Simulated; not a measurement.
```yaml
crystal:
  periodic: [false, false, false]
  atoms:
    - {symbol: Co, position_ang: [0.038524, 0.028442, -0.042803]}
    - {symbol: N, position_ang: [-0.206198, -0.153196, 2.080557]}
    - {symbol: H, position_ang: [-0.868534, -0.748782, 2.072735]}
    - {symbol: H, position_ang: [-0.184051, 1.023293, 2.522294]}
    - {symbol: H, position_ang: [0.854496, -0.108993, 2.388926]}
    - {symbol: N, position_ang: [0.132089, 0.224741, -2.017932]}
    - {symbol: H, position_ang: [1.100624, 0.679210, -2.323643]}
    - {symbol: H, position_ang: [-0.751806, 0.411264, -2.440181]}
    - {symbol: H, position_ang: [0.216835, -0.678445, -2.260101]}
    - {symbol: O, position_ang: [1.831292, 0.002672, 0.005799]}
    - {symbol: C, position_ang: [2.710841, 0.779088, -0.035441]}
    - {symbol: C, position_ang: [4.229217, 0.653076, -0.031705]}
    - {symbol: C, position_ang: [2.329234, 2.327013, -0.072816]}
    - {symbol: C, position_ang: [0.855769, 2.742052, 0.067207]}
    - {symbol: C, position_ang: [0.445546, 4.105407, -0.020050]}
    - {symbol: O, position_ang: [-0.019633, 1.949565, 0.087133]}
    - {symbol: H, position_ang: [4.801285, 1.607597, -0.235208]}
    - {symbol: H, position_ang: [4.564811, 0.050287, 0.844702]}
    - {symbol: H, position_ang: [4.458634, -0.128428, -0.916235]}
    - {symbol: H, position_ang: [3.213546, 2.911119, -0.367839]}
    - {symbol: H, position_ang: [1.458131, 4.777110, -0.153576]}
    - {symbol: H, position_ang: [0.093623, 4.468386, 0.848140]}
    - {symbol: H, position_ang: [0.033897, 4.065934, -0.944542]}
    - {symbol: O, position_ang: [-1.898130, 0.206031, -0.184783]}
    - {symbol: C, position_ang: [-2.845989, -0.997608, 0.189835]}
    - {symbol: C, position_ang: [-4.071310, -0.742500, -0.085518]}
    - {symbol: C, position_ang: [-2.447561, -2.259586, 0.012654]}
    - {symbol: C, position_ang: [-1.112669, -2.533385, -0.022726]}
    - {symbol: C, position_ang: [-0.452063, -4.142802, -0.125331]}
    - {symbol: O, position_ang: [-0.138747, -1.881913, -0.214543]}
    - {symbol: H, position_ang: [-4.799908, -1.322694, 0.089382]}
    - {symbol: H, position_ang: [-4.441011, 0.255277, 0.939057]}
    - {symbol: H, position_ang: [-4.437421, 0.114700, -0.888437]}
    - {symbol: H, position_ang: [-3.178525, -2.910005, 0.407673]}
    - {symbol: H, position_ang: [-1.413178, -4.835410, 0.191445]}
    - {symbol: H, position_ang: [0.075436, -4.111633, 0.714712]}
    - {symbol: H, position_ang: [0.082644, -4.299614, -0.853669]}
basis:
  gaussian: {orbitals: def2-mTZVP, fitting: {mean_field: def2-universal-jkfit}}
magnetization: {spin_polarized: true, initial_magnetization: 1}
hamiltonian: {xc: {name: PBE0-DH}}
scf: {lower_state_search: off}
relax: {f_tol: 0.001, max_steps: 1}
```

```sh
$ dft run in.yaml --threads 2 --pin off --events-out ev --progress --plain --max-ram 22528MiB --backend cuda --devices 0, --max-vram 18GiB
```

Shortened log:

```
Functional definition: PBE0-DH
1836 factors; integrals over basis functions are off by at most 8.7e-1 eV
mean field evaluation 1: about -59410.2698 eV, gradient 8.5e1 eV
mean field evaluation 2: about -59410.2705 eV, gradient 8.5e1 eV
mean field evaluation 4: about -59369.7188 eV, gradient 1.7e2 eV
mean field evaluation 8: about -59439.5542 eV, gradient 4.1e-1 eV
mean field evaluation 16: about -59439.6180 eV, gradient 3.5e-4 eV
mean field -59439.61804087 eV, -2184.3656733820 hartree, gradient 3.1e-6 eV, S^2 1.084392; 0 other end points of the search recorded, 0 dependent functions left out
21 core orbitals not correlated: weight in the atoms' cores, before any rotation towards them, 1.000 or more for the frozen orbitals, at most 0.000 for the correlated occupied ones
reference -59439.61808097 eV, -2184.3656748554 hartree; 56, 55 occupied and 340, 341 virtual orbitals, 1836 factors
second order -101.73604453 eV of doubles, -0.00000000 eV of singles
relax step   1: F+E_penalty+E_count = -59452.33504644 eV  Δ(F+E_penalty+E_count) = +0.000e0 eV  max|allowed force component| = 1.311e1 eV/Å  Δτ_max = 0.0000 Å  (180 SCF iters, accepted)
Error: geometry relaxation did not converge after 1 steps: max|allowed force component| = 1.31e1 eV/Å (threshold 1.0e-3). Raise `relax.max_steps` over both its present limit and 1, loosen `relax.f_tol`, or start from a geometry closer to equilibrium. Where this run's directory can be resumed (`checkpoint.write`), a resume goes on for up to `relax.max_steps` more
```

In this input the relaxation is allowed too few steps for its threshold. The SCF steps converged, but the relaxation ran out of steps.

The calculation behind this (37 atoms in its input) lasted 30 s of wall time on one NVIDIA H100 GPU, with 2 threads of AMD EPYC 7R13. The host and GPU were shared, and the program was a development build.
